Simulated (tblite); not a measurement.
H₇Si₃, charge +1, singlet, geometry from GFN2-xTB (a state made from the parent by changing its charge); GFN1-xTB in tblite 0.6.0.

The tblite input:
```
$ tblite run mol.xyz --method gfn1 --charge 1 --spin 0 --json tblite.json --no-restart

# file mol.xyz
10

Si     1.99021143     0.48810223    -0.27569413
Si     0.02973324    -0.83196335    -0.18771791
Si    -1.95702212     0.31208490     0.45284327
H      3.42755488     0.24164392    -0.08415758
H      2.00307832     1.91755025    -0.60949375
H      0.09035199    -1.37894484    -1.55796462
H      0.50634798    -1.92392707     0.68489403
H     -3.04730110    -0.65603819     0.44410341
H     -2.15722693     1.38834973    -0.51630882
H     -1.70372071     0.85623309     1.78689012
```

It wrote (shortened):

```
xTB calculator
 | screened Coulomb repulsion
 | Coulomb electrostatics
 |  * isotropic Klopman-Ohno-Mataga-Nishimoto electrostatics
 |  * onsite third-order electrostatics
 | DFT-D3(BJ) dispersion correction

halogen bonding energy    0.0000000000000E+00 Eh
repulsion energy          7.5109861599499E-02 Eh
dispersion energy        -3.5999512101354E-03 Eh
number of electrons       1.8000000000000E+01 e
integral cutoff           2.8146159136829E+01 bohr

------------------------------------------------------------
  cycle        total energy    energy error   density error
------------------------------------------------------------
      1     -8.759088094790  -8.8305980E+00   3.1761740E-01
      2     -8.814703871950  -5.5615777E-02   1.6218121E-01
      3     -8.816745789048  -2.0419171E-03   4.4774164E-02
      4     -8.817435033846  -6.8924480E-04   1.3633296E-02
      5     -8.817553503173  -1.1846933E-04   3.3665159E-03
      6     -8.817581068289  -2.7565116E-05   2.0493590E-03
      7     -8.817594481449  -1.3413160E-05   4.6587316E-04
      8     -8.817595121914  -6.4046504E-07   2.0444809E-04
      9     -8.817595287530  -1.6561653E-07   1.9404618E-05
------------------------------------------------------------

electronic energy        -8.8891051979196E+00 Eh
total energy             -8.8175952875302E+00 Eh

Post processing:
 | Mayer-Wiberg bond orders

[Info] JSON dump of results written to 'tblite.json'
```
